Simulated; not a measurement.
Se5+, configuration [Ar] 3d10 4s1.

All-electron calculation, non-relativistic Kohn-Sham, LDA (Slater exchange, VWN5 correlation), spin-polarised, spherical densities, point nucleus; open shells are filled with parallel spins first. Program: a radial shooting solver on a logarithmic mesh with Libxc functionals.

Energy parts (eV):
total: -65083.224
kinetic: 65027.984
electron-nucleus: -153732.424
Hartree: 25845.295
exchange-correlation: -2224.081

Orbitals (lengths in bohr, moments of r in powers of bohr; <r^-3> diverges for s and p1/2; r(max) is where P^2 peaks):
1s up: occ. 1; eigenvalue (eV) -12351.44; r(max) 0.02975; <r^2> 0.002718; <r> 0.04505
1s down: occ. 1; eigenvalue (eV) -12351.30; r(max) 0.02975; <r^2> 0.002718; <r> 0.04505
2s up: occ. 1; eigenvalue (eV) -1629.019; r(max) 0.1684; <r^2> 0.04722; <r> 0.2003
2s down: occ. 1; eigenvalue (eV) -1628.934; r(max) 0.1684; <r^2> 0.04722; <r> 0.2003
2p up: occ. 3; eigenvalue (eV) -1471.442; <r^-3> 1148; r(max) 0.1333; <r^2> 0.03653; <r> 0.1729
2p down: occ. 3; eigenvalue (eV) -1471.353; <r^-3> 1148; r(max) 0.1333; <r^2> 0.03653; <r> 0.1729
3s up: occ. 1; eigenvalue (eV) -274.1024; r(max) 0.5121; <r^2> 0.3940; <r> 0.5852
3s down: occ. 1; eigenvalue (eV) -273.9120; r(max) 0.5121; <r^2> 0.3934; <r> 0.5848
3p up: occ. 3; eigenvalue (eV) -219.8111; <r^-3> 162.6; r(max) 0.5041; <r^2> 0.4124; <r> 0.5932
3p down: occ. 3; eigenvalue (eV) -219.5950; <r^-3> 162.9; r(max) 0.5041; <r^2> 0.4111; <r> 0.5925
3d up: occ. 5; eigenvalue (eV) -123.1421; <r^-3> 20.34; r(max) 0.4493; <r^2> 0.4738; <r> 0.6186
3d down: occ. 5; eigenvalue (eV) -122.8360; <r^-3> 20.45; r(max) 0.4491; <r^2> 0.4686; <r> 0.6158
4s up: occ. 1; eigenvalue (eV) -75.6800; r(max) 1.411; <r^2> 2.711; <r> 1.553
4s down: occ. 0; eigenvalue (eV) -73.6449; r(max) 1.404; <r^2> 2.720; <r> 1.554
4p up: occ. 0; eigenvalue (eV) -62.0467; <r^-3> 22.09; r(max) 1.539; <r^2> 3.276; <r> 1.704
4p down: occ. 0; eigenvalue (eV) -60.0378; <r^-3> 21.99; r(max) 1.535; <r^2> 3.322; <r> 1.714
4d up: occ. 0; eigenvalue (eV) -41.2208; <r^-3> 2.359; r(max) 1.915; <r^2> 5.135; <r> 2.123
4d down: occ. 0; eigenvalue (eV) -39.5857; <r^-3> 2.208; r(max) 1.945; <r^2> 5.386; <r> 2.173
5s up: occ. 0; eigenvalue (eV) -34.2169; r(max) 3.036; <r^2> 10.75; <r> 3.099
5s down: occ. 0; eigenvalue (eV) -33.6565; r(max) 3.074; <r^2> 11.05; <r> 3.144
4f up: occ. 0; eigenvalue (eV) -25.2870; <r^-3> 0.1082; r(max) 2.512; <r^2> 9.335; <r> 2.877
4f down: occ. 0; eigenvalue (eV) -24.3023; <r^-3> 0.09528; r(max) 2.655; <r^2> 10.24; <r> 3.014

The highest occupied level is 4s up at -75.680 eV. Virial ratio -V/T = 2.00085. The density falls to 0.001 e/bohr^3 at r = 2.67 bohr. Summed over all electrons, <r^2> = 11.00 bohr^2, which gives a Langevin (diamagnetic) susceptibility term of -8.71 x 10^-6 cm^3/mol. The spin density at the nucleus is 28.13 e/bohr^3 (1s 0.15, 2s 0.05, 3s -0.16, 4s 28.09), a Fermi contact field of 1.47e+03 T. Spin moment in Bohr magnetons: 1.

Cost: the calculation behind this took 3 s (wall time) on one thread (processor not recorded).
